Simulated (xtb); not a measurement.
I2Sn, charge +1, doublet, at a GFN2-xTB geometry (such geometries of metal compounds can be far from the true shape) (a state made from the parent by changing its charge; the spin is typed, not shown lowest).

xtb was given this input:
```
$ xtb mol.xyz --gfn 2 --chrg 1 --uhf 1 --vomega --json

# file mol.xyz
3

Sn    -0.00242820    -0.00227352     1.36744649
I      0.99109659    -1.68231466    -0.64606286
I     -0.98880584     1.68445949    -0.64398100
```

**Question.** Estimate the vertical ionisation energy (with the method's empirical shift) that GFN2-xTB in xtb returns for this input.

**Answer.** 15.78 eV

**Question.** Give the vertical electron affinity (with the method's empirical shift) at the level GFN2-xTB.

**Answer.** 9.18 eV
